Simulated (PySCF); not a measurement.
**MAl for M along the sixth-period p block**

PBE0 with double-zeta basis sets in PySCF, for the lowest determinant that a PBE0 search found; no spin–orbit coupling. De refers to high-spin ground-configuration atoms. A positive dipole means M(−)Al(+).

| M | basis | state (unpaired electrons) | Re (Å) | ωe (cm⁻¹) | De (eV) | μ (D) |
| --- | --- | --- | --- | --- | --- | --- |
| Tl | def2-SVP | triplet (σ ↑, π ↑) | 2.924 | 183 | 1.35 | -1.04 |
| Pb | def2-SVP | quartet (σ ↑, π ↑↑) | 2.715 | 248 | 2.11 | 0.34 |
| Bi | def2-SVP | triplet (π ↑↑) | 2.828 | 239 | 1.73 | 0.46 |
| At | def2-SVP | singlet (closed shell) | 2.644 | 293 | 3.64 | 1.63 |

The shortest bond is that of AlAt (2.644 Å), the longest that of AlTl (2.924 Å). AlAt is bound most strongly (3.64 eV) and AlTl least (1.35 eV).

The state changes along the series, so neighbouring rows are not always alike in their bonding.

These are scalar-relativistic numbers at best; spin–orbit coupling would shift them, the dissociation energy most. States were picked by a PBE0 search and need not be the measured ground states.
